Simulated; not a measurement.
The numbers below are computed, except where a source is named.
Neutral hassium inside a hard spherical wall (all orbitals vanish at R), configuration held at [Rn] 5f14 6d6 7s2 and not refilled when levels cross. Code: a radial shooting solver on a logarithmic mesh with Libxc functionals. Model: scalar-relativistic Kohn-Sham, PBE, spin-polarised, spherical densities, point nucleus; open shells are filled with parallel spins first (spin-orbit coupling, left out, can overturn this in heavy ions). Eigenvalues in eV for spin up, with the zero of energy where the potential of the charges vanishes at infinity; a dash marks a level that is unbound or too diffuse for the functional's potential to be trusted. A positive occupied level is held by the wall or, in an anion where self-interaction has pushed it up, behind a barrier. The pressure on the wall is -dE/dV.

R (bohr),E (hartree),kinetic (hartree),e(6p),e(5f),e(7s),e(6d),"e(7p, empty)","e(7d, empty)",pressure (GPa)
free,-42625.0433,55473.886,-47.672,-42.840,-8.431,-5.943,-1.299,-,0
20,-42625.0433,55473.886,-47.672,-42.840,-8.431,-5.943,-1.299,-,< 0.0001
15,-42625.0433,55473.886,-47.672,-42.840,-8.431,-5.943,-1.295,1.384,< 0.0001
12,-42625.0433,55473.886,-47.671,-42.839,-8.430,-5.942,-1.268,2.003,0.000218
10,-42625.0432,55473.888,-47.659,-42.826,-8.421,-5.931,-1.181,2.867,0.00447
8,-42625.0412,55473.908,-47.550,-42.715,-8.337,-5.835,-0.807,4.827,0.103
7,-42625.0352,55473.962,-47.320,-42.479,-8.154,-5.633,-0.257,6.829,0.527
6,-42625.0113,55474.142,-46.693,-41.825,-7.625,-5.080,1.008,10.442,2.86
3.5,-42623.8159,55480.070,-36.588,-30.535,5.385,5.151,23.917,51.781,378
3,-42622.1876,55487.246,-29.580,-22.342,18.700,13.757,44.947,82.403,1320
1.5,-42536.4825,55810.020,133.58,113.60,407.33,231.90,529.82,647.80,282000

Time and hardware: 11 timed runs behind this needed 0.47 to 0.58 s of wall time each (median 0.54 s), on one thread (processor not recorded).
